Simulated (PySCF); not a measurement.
## NMR parameters of (Br2In-mu-Cl)2

(Br2In-mu-Cl)2, Br4Cl2In2.

Bonds: In1-Br2 2.449 Å, In1-Br3 2.445 Å, In1-Cl4 2.533 Å, In1-Cl8 2.527 Å, Cl4-In5 2.527 Å, In5-Br6 2.445 Å, In5-Br7 2.449 Å, In5-Cl8 2.534 Å.

GIAO calculations in PySCF on the PBE0-D3(BJ)/def2-SVP structure: isolated species, scalar relativity only through the core potential, equivalent atoms averaged; basis pcSseg-1 (def2-TZVP on In).

Question: Give the isotropic shieldings (ppm) with B3LYP, PBE0.

Answer: 
```json
{"atoms": "Br2/Br3/Br6/Br7", "environment": "bromine bonded to In", "B3LYP": "2419", "PBE0": "2508"}
{"atoms": "Cl4/Cl8", "environment": "chlorine bonded to 2 In", "B3LYP": "741", "PBE0": "772"}
{"atoms": "HOMO–LUMO gap (eV)", "environment": "–", "B3LYP": "5.11", "PBE0": "5.66"}
```

Question: And the chemical shifts, against references computed in the same way?

Answer: 
```csv
atoms,"nucleus, reference",B3LYP,PBE0
Br2/Br3/Br6/Br7,"79Br, HBr",126,76
Cl4/Cl8,"35Cl, HCl",190,171
```

Question: Which part of the shielding of Br2/Br3/Br6/Br7 depends on the functional?

Answer: Diamagnetic: B3LYP 3123, PBE0 3123 ppm; paramagnetic: B3LYP -704, PBE0 -615 ppm. The diamagnetic part, set mainly by inner electrons, hardly moves; the paramagnetic part goes with low-lying magnetically allowed excitations and carries the spread.

In is described by an effective core potential, so it has no shielding of its own here; spin–orbit effects on the atoms bonded to it, which can be large, are absent, and the values of these neighbours are rough. Relativistic effects, spin–orbit coupling among them, are left out; they matter for Br and for the light atoms bonded to it.

Wall-clock times with 8 atoms in the input: B3LYP/pcSseg-1 In:def2-TZVP NMR shielding, 2.8 min; PBE0/pcSseg-1 In:def2-TZVP NMR shielding, 2.9 min. They ran on one thread of Arm Neoverse V1. Each time covers all that its run computed. The hosts were shared with other jobs.
